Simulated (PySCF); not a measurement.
SMILES C=[CH][In]([CH3])[CH3], singlet (PBE0/def2-SVP optimised geometry):

```
14

In    -0.166    -0.813     0.000
C     -1.334    -2.642    -0.002
H     -2.414    -2.438     0.012
H     -1.079    -3.254     0.877
H     -1.099    -3.238    -0.898
C      2.007    -0.813     0.000
H      2.386    -0.276    -0.883
H      2.414    -1.834    -0.009
H      2.386    -0.293     0.894
C     -1.128     1.123     0.000
C     -0.428     2.266    -0.006
H     -2.224     1.208     0.004
H     -0.908     3.254    -0.006
H      0.670     2.281    -0.010
```

Method: PySCF 2.14.0 with PBE0/def2-TZVP, def2 effective core potentials past Kr.

**Question.** What are the frontier orbital energies and the dipole moment?

**Answer.** HOMO-2 -7.70 eV, HOMO-1 -7.16 eV, HOMO -7.08 eV, LUMO -1.22 eV, LUMO+1 0.17 eV; dipole moment 0.17 D.

On the same geometry PBE/def2-TZVP, def2 effective core potentials past Kr (PySCF) gives HOMO-2 -6.62 eV, HOMO-1 -6.01 eV, HOMO -5.91 eV, LUMO -2.01 eV, LUMO+1 -0.63 eV; dipole moment 0.14 D.
